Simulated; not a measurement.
F2+, 7 electrons, occupied as [He] 2s2 2p3 (the NIST ground configuration). Method: scalar-relativistic Kohn-Sham, PBEsol, spin-polarised, spherical densities, finite nucleus; open shells are filled with parallel spins first; Fermi nuclear charge, rms radius 2.8976 fm; computed with a radial shooting solver on a logarithmic mesh with Libxc functionals.

Unscreened Slater integrals over Kohn-Sham orbitals (hartree). They are taken over the spin-up orbitals.

F0(2p,2p): 1.0425
F2(2p,2p): 0.48001
F0(2p,2s): 1.0133
G1(2p,2s): 0.61324
F0(2p,1s): 1.4689
G1(2p,1s): 0.18312
F0(2s,2s): 0.99568
F0(2s,1s): 1.4065
G0(2s,1s): 0.11176
F0(1s,1s): 5.3281

Derived for the open shells (J is the average intra-shell exchange parameter used in DFT+U). 2p: J = F2/5 = 0.09600 hartree.

Time and hardware: the run behind this took 0.1 s of wall time on one thread (processor not recorded).
